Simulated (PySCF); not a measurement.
C2H11NSi3.
SMILES with atom numbers: `[SiH3:1][NH:2][SiH:3]1[CH2:4][SiH2:5][CH2:6]1`

NICS = −σ at a ghost point: NICS(0) at the centroid of the ring atoms, NICS(1) 1 Å to either side along the normal of their mean plane, zz for the tensor component along that normal. Level: GIAO PBE0/pcSseg-1 (PySCF, non-relativistic, gas phase) on the GFN2-xTB geometry, one conformer.

Ring bond lengths (Å), with Mayer bond orders in brackets: Si3–C4 1.915 (0.90), C4–Si5 1.915 (0.92), Si5–C6 1.916 (0.92), C6–Si3 1.919 (0.89).

What do the NICS probes read (ppm)?

```csv
ring,type,NICS(0),"NICS(1), two faces","NICS(1)zz, two faces",rms pucker (Å),"centre to ring atoms, mean (Å)"
Si3–C4–Si5–C6,4-membered ring with 2 Si; formal bonds all single,0.9,-1.6 / -0.5,3.2 / 4.0,0.04,1.35
```

What can be read from them?

- Si3–C4–Si5–C6: mean NICS(1)zz 3.6 ppm, deshielded. Si3, C4, Si5, C6 have four or more neighbours; no verdict on aromaticity is drawn.

Hardware: Intel Xeon at 2.50 GHz, one thread, shared host with 64 logical CPUs at a one-minute load of 56. Cost: 77 s wall, 66 s CPU, 0.87 GiB resident at most. This is the whole shielding run at PBE0/pcSseg-1, SCF included.

Conformer computed: `[SiH3:1][NH:2][SiH:3]1[CH2:4][SiH2:5][CH2:6]1`: Si1–N2–Si3–C4 -38°.
